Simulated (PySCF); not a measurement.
Method: B3LYP-D3(BJ)/def2-TZVP in PySCF 2.14.0. Isolated molecules, 0 K electronic values unless said otherwise. B3LYP has the VWN-RPA correlation part, as in Gaussian. Excitations are Tamm–Dancoff values on a coarser integration grid. The basis has no diffuse functions, so Rydberg states are missing or too high.

Reference species (SMILES): `C=NC#N` (neutral, multiplicity 1).

```yaml
LUMO: -2.77 eV
S1–T1 gap (TDA): 0.54 eV
```

Changed species: `N=C=C=N`.

Problem. Give the shifts of the LUMO and S1–T1 gap (TDA).

Solution. the LUMO drops by 0.17 eV, to -2.94 eV; the S1–T1 gap (TDA) goes up by 0.07 eV, to 0.61 eV.
